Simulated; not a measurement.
Consider the redistribution: `[CH3][SnH]([CH3])[SiH3]` + `C[SiH]1N=C1N` → `NC1=N[SiH]1[SiH3]` + `[CH3][SnH]([CH3])[CH3]`.

Gas-phase electronic energies from the program, PBE0-D4/def2-TZVP geometries. CBS: MP2 limit from def2 TZ/QZ plus the TZ coupled-cluster correction, frozen cores. def2 core potentials past Kr. For Sn outer-core shells are correlated without core-valence functions, which leaves a few kJ/mol of doubt a bond. One conformer a species, not always the lowest.

`[CH3][SnH]([CH3])[SiH3]`:

Cartesian coordinates in Å:
```
C -1.881 0.531 0.773
Sn -0.277 -0.516 -0.198
C 1.074 -1.256 1.299
Si 0.952 1.034 -1.835
H -1.487 1.386 1.324
H -2.388 -0.137 1.470
H -2.602 0.887 0.037
H -0.933 -1.853 -1.052
H 0.536 -1.903 1.993
H 1.505 -0.423 1.856
H 1.879 -1.826 0.836
H 2.067 0.320 -2.515
H 1.529 2.201 -1.110
H 0.026 1.554 -2.878
```

`C[SiH]1N=C1N`:

Z-matrix (Å, degrees):
```
C
Si 1 1.857
H 1 1.094 2 110.1
H 1 1.093 2 111.1 3 119.3
H 1 1.091 2 110.5 3 -119.9
N 2 1.761 1 121.2 3 86.3
C 2 1.776 1 124.3 3 137.8
H 2 1.483 1 112.4 3 -62.5
N 7 1.339 2 161.6 1 73.8
H 9 1.009 7 118.9 2 178.2
H 9 1.002 7 120.3 2 15.6
```

`NC1=N[SiH]1[SiH3]`:

Z-matrix (Å, degrees):
```
Si
Si 1 2.327
C 1 1.786 2 121.4
N 1 1.781 2 119.6 3 49.5
H 1 1.487 2 116.1 3 -159.2
H 2 1.489 1 110.2 3 105.1
H 2 1.486 1 109.0 3 -14.9
H 2 1.488 1 110.9 3 -135.2
N 3 1.335 1 159.4 2 -78.5
H 9 1.008 3 119.7 1 -176.8
H 9 1.001 3 120.7 1 -5.0
```

`[CH3][SnH]([CH3])[CH3]`:

Z-matrix (Å, degrees):
```
C
Sn 1 2.145
H 1 1.091 2 110.4
H 1 1.091 2 110.4 3 120.2
H 1 1.091 2 110.0 3 -119.9
C 2 2.145 1 109.6 3 -180.0
C 2 2.145 1 109.6 3 59.7
H 2 1.719 1 109.3 3 -60.1
H 6 1.091 2 110.4 1 59.6
H 6 1.091 2 110.4 1 179.8
H 6 1.091 2 110.0 1 -60.3
H 7 1.091 2 110.0 1 60.2
H 7 1.091 2 110.4 1 -59.7
H 7 1.091 2 110.4 1 -179.9
```

| species | CCSD/def2-TZVPP energy (Eh) |
| --- | --- |
| `[CH3][SnH]([CH3])[SiH3]` | -584.75514 |
| `C[SiH]1N=C1N` | -478.00687 |
| `NC1=N[SiH]1[SiH3]` | -729.00667 |
| `[CH3][SnH]([CH3])[CH3]` | -333.73900 |

Problem. Work out ΔE.

Solution. ΔE = (-729.00667) + (-333.73900) − (-584.75514) − (-478.00687) = 0.01634 Eh = +42.9 kJ/mol. CCSD(T)/CBS gives +41.6 kJ/mol.

Largest T1 diagnostic among the species: 0.016.

From PBE to PBE0 (25 % exact exchange), in def2-TZVPP and without D4, ΔE moves by +4.2 kJ/mol. In def2-TZVPP, CCSD(T) changes the Hartree–Fock value by −10.9 kJ/mol (the triples alone add −2.6 kJ/mol) and MP2 changes it by −8.3 kJ/mol.

Wall times of runs on species here (11 to 14 atoms): PBE0-D4/def2-TZVPP single point (4 runs), 1.8 to 3.7 s each on 2 to 4 threads, plus one NVIDIA H100 GPU for one of the runs; PBE0-D4/def2-TZVP relaxation (4 runs), 9.6 to 59 s each on 2 to 4 threads, plus one NVIDIA H100 GPU for one of the runs; CCSD(T)/def2-TZVPP single point (4 runs), 3.9 s to 3.4 min each on 2 to 4 threads, plus one NVIDIA H100 GPU for one of the runs; PBE0-D4/def2-TZVP vibrational analysis (2 runs), 3.1 to 3.5 min each on 4 threads. They ran on AMD EPYC 7R13 or Arm Neoverse V1 (where recorded). Some hosts and some GPUs were shared, and the program was a development build.
